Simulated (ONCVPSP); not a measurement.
**americium, ONCV: configuration errors across variants**

Am, optimised norm-conserving Vanderbilt (ONCV), made with ONCVPSP 4.0.1 (revPBE, scalar-relativistic). Core [Xe] 4f14 5d10, reference 5f7 6s2 6p6 7s1 7p1. Waves: 6s+7s: rc 2.25 bohr, ncon 3, nbas 7, qcut 4.3 1/bohr, 2 projectors; 6p+7p: rc 2.80 bohr, ncon 4, nbas 8, qcut 4.7 1/bohr, 2 projectors; d scattering state at 0.04 Ha: rc 2.10 bohr, ncon 3, nbas 8, qcut 5.4 1/bohr, 1 projector; 5f: rc 1.55 bohr, ncon 5, nbas 10, qcut 10.8 1/bohr, local. Local part: the f channel. Core correction: Teter function, fcfact 1.75, rcfact 1.6.

In the d channel the program set the typed energies aside and used 0.050 Ha.

All-electron excitation energies from the reference (eV): (1) 5f7 6s2 6p6 7s2 7p0 -3.018; (2) 5f7 6s2 6p6 7s1 7p0 3.275; (3) 5f7 6s2 6p6 7s0 7p0 15.015; (4) 5f7 6s2 6p6 6d1 7s0 7p0 5.621.

2 further variants failed, have other tests or another functional or relativity, and are left out.

A true bound ghost makes a file unfit for plane-wave use even where its test errors are small: the radial tests pick states by their node count and pass the ghost by.

Errors AE − PS in meV (a dash: test not solved or not reliable):

| change | (1) | (2) | (3) | (4) | bound ghosts | GHOST(+) flags above zero |
| --- | --- | --- | --- | --- | --- | --- |
| base | +1.9 | -2.5 | -10 | -49 | s, p, d | none |
| core correction polynomial model core, fcfact 0.65 | +2.1 | -2.4 | -9.5 | -49 | s, p, d | none |
| core correction Teter function, fcfact 1.75, rcfact 1.46 | +2.2 | -2.4 | -9.1 | -48 | s, p, d | none |
| core correction Teter function, fcfact 4.4, rcfact 1.6 | +1.1 | -2.6 | -12 | -51 | s, p, d | none |

**Question.** Give the same row for: all radii but the core radius scaled by about 0.83 (s 1.88, p 2.34, d 1.74, f 1.30 bohr).

**Answer.** +1.9, -2.4, -11, -17; bound ghosts: s, p, d; GHOST(+) flags above zero: none.

Cost: 5 timed runs behind this needed 7.8 to 8.3 s of wall time each (median 8.2 s), on one thread (processor not recorded).
